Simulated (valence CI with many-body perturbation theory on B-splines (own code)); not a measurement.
# Cn⁸⁰⁺: electric-dipole lines

Computed by relativistic CI+MBPT: four valence electrons over a frozen Dirac-Fock core [Ar] 3d10, a basis of 11 s, 11 p, 9 d, 7 f, 5 g, 2 h, 1 i functions for each j, with the one-electron correlation potential Σ1, the two-electron term Σ2, the three-electron term Σ3, Breit, model QED; selected CI, second order for the rest (own B-spline code, finite nucleus).

The last digits are not significant, and no measured levels were compared; by estimate large intervals hold to a few tenths of a per cent, small ones and those within an open d or f shell to about a per cent. The start configuration was taken from a lighter ion of the sequence.

Lines 201 to 250 of 264 in falling wavelength, among levels below 2695.8 eV, chosen from the strongest by gf and those to the six lowest levels. Wavelengths and rates use the calculated energies. Electric multipoles are in the length gauge, E1 and E2 with the static RPA response of the core. Weak lines are less certain than strong ones. Lines between different terms over intervals too small for the method are left out, as are lines whose strength nearly cancels. The highest levels of a list are the least certain.

Levels are named by their leading jj configuration (3d3/2^4 stands for four electrons in 3d with j = 3/2), which in mixed levels can hold well under half, so a name can repeat and another be missing. Letters in brackets count levels of one name in rising energy.

```
λ vac (nm)                           Upper                   Lower   A (s⁻¹)  log gf  Branch %
    0.9750  (4s 4p1/2 4p3/2 4d3/2) J=2 [c]  (4s 4p1/2^2 4p3/2) J=2  4.45e+13    0.50      92.5
    0.9749  (4s 4p1/2 4p3/2 4d3/2) J=1 [d]  (4s 4p1/2^2 4p3/2) J=1  5.63e+13    0.38      75.0
    0.9746          (4s^2 4p3/2 4d3/2) J=2  (4s^2 4p1/2 4p3/2) J=1  2.10e+13    0.17      39.8
    0.9742  (4s 4p1/2 4p3/2 4d3/2) J=1 [c]  (4s 4p1/2^2 4p3/2) J=2  2.14e+13   -0.04      55.9
    0.9741  (4s 4p1/2 4p3/2 4d3/2) J=3 [c]  (4s 4p1/2^2 4p3/2) J=2  2.17e+13    0.34      56.7
    0.9734  (4s 4p1/2 4p3/2 4d3/2) J=2 [d]  (4s 4p1/2^2 4p3/2) J=1  3.31e+13    0.37      45.2
    0.9719          (4s^2 4p3/2 4d3/2) J=0  (4s^2 4p1/2 4p3/2) J=1  4.20e+13   -0.23     100.0
    0.9718          (4s^2 4p3/2 4d3/2) J=1  (4s^2 4p1/2 4p3/2) J=1  3.88e+13    0.22      87.7
    0.9713  (4s 4p1/2 4p3/2 4d3/2) J=0 [b]  (4s 4p1/2^2 4p3/2) J=1  4.39e+13   -0.21      65.3
    0.9704          (4s^2 4p1/2 4d3/2) J=1      (4s^2 4p1/2^2) J=0  5.90e+13    0.40      99.9
    0.9616              (4s^2 4d3/2^2) J=2  (4s^2 4p1/2 4d3/2) J=2  3.93e+13    0.44      44.7
    0.9566  (4s 4p1/2 4p3/2 4d3/2) J=1 [d]  (4s 4p1/2^2 4p3/2) J=2  3.63e+11   -1.83       0.5
    0.9552  (4s 4p1/2 4p3/2 4d3/2) J=2 [d]  (4s 4p1/2^2 4p3/2) J=2  2.40e+12   -0.78       3.3
    0.9320  (4s 4p1/2 4p3/2 4d5/2) J=2 [a]  (4s^2 4p1/2 4d3/2) J=2  3.59e+10   -2.63       0.6
    0.9252  (4s 4p1/2 4p3/2 4d5/2) J=3 [a]  (4s^2 4p1/2 4d3/2) J=2  3.28e+08   -4.53       0.0
    0.9201  (4s 4p1/2 4p3/2 4d5/2) J=3 [b]  (4s^2 4p1/2 4d3/2) J=2  1.48e+09   -3.88       0.0
    0.9188              (4s^2 4d3/2^2) J=2  (4s 4p1/2^2 4p3/2) J=1  2.16e+10   -2.86       0.0
    0.9185  (4s 4p1/2 4p3/2 4d5/2) J=1 [a]  (4s^2 4p1/2 4d3/2) J=2  8.60e+10   -2.49       2.9
    0.9156  (4s 4p1/2 4p3/2 4d5/2) J=2 [b]  (4s^2 4p1/2 4d3/2) J=2  3.96e+11   -1.60       5.0
    0.9122  (4s 4p1/2 4p3/2 4d5/2) J=3 [c]  (4s^2 4p1/2 4d3/2) J=2  2.76e+09   -3.62       0.0
    0.9085  (4s 4p1/2 4p3/2 4d5/2) J=1 [b]  (4s^2 4p1/2 4d3/2) J=2  4.12e+09   -3.82       0.0
    0.9073              (4s^2 4d3/2^2) J=0  (4s 4p1/2^2 4p3/2) J=1  2.62e+09   -4.49       0.0
    0.9025              (4s^2 4d3/2^2) J=2  (4s 4p1/2^2 4p3/2) J=2  2.71e+09   -3.78       0.0
    0.9011  (4s 4p1/2 4p3/2 4d5/2) J=1 [c]  (4s^2 4p1/2 4d3/2) J=2  2.01e+10   -3.14       0.2
    0.8996  (4s 4p1/2 4p3/2 4d5/2) J=2 [c]  (4s^2 4p1/2 4d3/2) J=2  5.64e+09   -3.47       0.0
    0.8985  (4s 4p1/2 4p3/2 4d5/2) J=3 [d]  (4s^2 4p1/2 4d3/2) J=2  6.58e+09   -3.25       0.0
    0.8966  (4s 4p1/2 4p3/2 4d5/2) J=2 [d]  (4s^2 4p1/2 4d3/2) J=2  1.23e+09   -4.13       0.0
    0.8917  (4s 4p1/2 4p3/2 4d5/2) J=2 [a]  (4s 4p1/2^2 4p3/2) J=1  2.22e+10   -2.88       0.4
    0.8794  (4s 4p1/2 4p3/2 4d5/2) J=1 [a]  (4s 4p1/2^2 4p3/2) J=1  4.14e+11   -1.84      14.0
    0.8767  (4s 4p1/2 4p3/2 4d5/2) J=2 [b]  (4s 4p1/2^2 4p3/2) J=1  2.94e+11   -1.77       3.7
    0.8764  (4s 4p1/2 4p3/2 4d5/2) J=2 [a]  (4s 4p1/2^2 4p3/2) J=2  1.66e+11   -2.02       2.7
    0.8704  (4s 4p1/2 4p3/2 4d5/2) J=3 [a]  (4s 4p1/2^2 4p3/2) J=2  2.76e+11   -1.66       8.0
    0.8702  (4s 4p1/2 4p3/2 4d5/2) J=1 [b]  (4s 4p1/2^2 4p3/2) J=1  9.35e+10   -2.50       0.7
    0.8683          (4s^2 4p3/2 4d5/2) J=2  (4s^2 4p1/2 4p3/2) J=2  5.79e+10   -2.49       3.5
    0.8659  (4s 4p1/2 4p3/2 4d5/2) J=3 [b]  (4s 4p1/2^2 4p3/2) J=2  9.44e+10   -2.13       1.3
    0.8645  (4s 4p1/2 4p3/2 4d5/2) J=1 [a]  (4s 4p1/2^2 4p3/2) J=2  9.33e+09   -3.50       0.3
    0.8642          (4s^2 4p3/2 4d5/2) J=2  (4s^2 4p1/2 4p3/2) J=1  1.29e+10   -3.14       0.8
    0.8634  (4s 4p1/2 4p3/2 4d5/2) J=1 [c]  (4s 4p1/2^2 4p3/2) J=1  1.03e+10   -3.46       0.1
    0.8632      (4s 4p1/2 4p3/2 4d5/2) J=0  (4s 4p1/2^2 4p3/2) J=1  1.62e+12   -1.74      31.3
    0.8621  (4s 4p1/2 4p3/2 4d5/2) J=2 [c]  (4s 4p1/2^2 4p3/2) J=1  5.50e+09   -3.51       0.0
    0.8619  (4s 4p1/2 4p3/2 4d5/2) J=2 [b]  (4s 4p1/2^2 4p3/2) J=2  2.44e+11   -1.87       3.1
    0.8593  (4s 4p1/2 4p3/2 4d5/2) J=2 [d]  (4s 4p1/2^2 4p3/2) J=1  1.98e+11   -1.96       0.7
    0.8589  (4s 4p1/2 4p3/2 4d5/2) J=3 [c]  (4s 4p1/2^2 4p3/2) J=2  3.49e+11   -1.57       1.1
    0.8579          (4s^2 4p3/2 4f5/2) J=3  (4s^2 4p1/2 4d3/2) J=2  3.10e+09   -3.62       0.0
    0.8570          (4s^2 4p3/2 4d5/2) J=3  (4s^2 4p1/2 4p3/2) J=2  8.26e+09   -3.20       0.2
    0.8556  (4s 4p1/2 4p3/2 4d5/2) J=1 [b]  (4s 4p1/2^2 4p3/2) J=2  1.88e+11   -2.21       1.3
    0.8530          (4s^2 4p3/2 4d5/2) J=1  (4s^2 4p1/2 4p3/2) J=2  1.45e+11   -2.32       5.0
    0.8491  (4s 4p1/2 4p3/2 4d5/2) J=1 [c]  (4s 4p1/2^2 4p3/2) J=2  2.29e+10   -3.13       0.2
    0.8491          (4s^2 4p3/2 4d5/2) J=1  (4s^2 4p1/2 4p3/2) J=1  2.30e+10   -3.13       0.8
    0.8477  (4s 4p1/2 4p3/2 4d5/2) J=2 [c]  (4s 4p1/2^2 4p3/2) J=2  1.49e+10   -3.10       0.1
```

The run behind this took 3.8 min of wall time on one thread of Arm Neoverse V1. The host was shared with other jobs.
